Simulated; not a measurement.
Values are calculated unless marked as measured or tabulated.
Kinetic energies: the exact non-interacting value of the Kohn-Sham orbitals and orbital-free approximations, as 100 (|E| - |E exact|)/|E exact|, negative where the magnitude is too small. Species: Fr [Rn] 7s1; Np40+ [Kr] 4d10 4f7; Rb [Kr] 5s1. Level of theory: non-relativistic Kohn-Sham, r2SCAN, spin-polarised, spherical densities, point nucleus; meta-GGA in the generalised Kohn-Sham scheme (a radial shooting solver on a logarithmic mesh with Libxc functionals). Every spin shell is full or empty, so the densities are truly spherical. Functionals are evaluated on that one density, not self-consistently.

| functional | Fr | Np40+ | Rb |
|---|---|---|---|
| exact (hartree) | 22475.5 | 25426.2 | 2938.53 |
| Thomas-Fermi | -4.47 | -4.57 | -5.80 |
| von Weizsacker | -65.58 | -64.86 | -54.05 |
| TF + vW | +29.95 | +30.57 | +40.15 |
| TF + vW/5 | +2.41 | +2.46 | +3.39 |
| LC94 | +0.05 | +0.02 | +0.07 |
| APBEK | +0.07 | +0.04 | +0.14 |
| revAPBEK | +0.20 | +0.18 | +0.35 |
| Perdew 92 | -0.64 | -0.66 | -0.68 |
| Pearson | -0.79 | -0.85 | -1.02 |
| LKT | +15.44 | +15.87 | +21.59 |
| PG1 | +12.03 | +12.41 | +17.05 |
| Ernzerhof | -0.45 | -0.43 | -0.36 |

Cost: 3 timed runs behind this needed 0.17 to 0.3 s of wall time each, on one thread (processor not recorded).
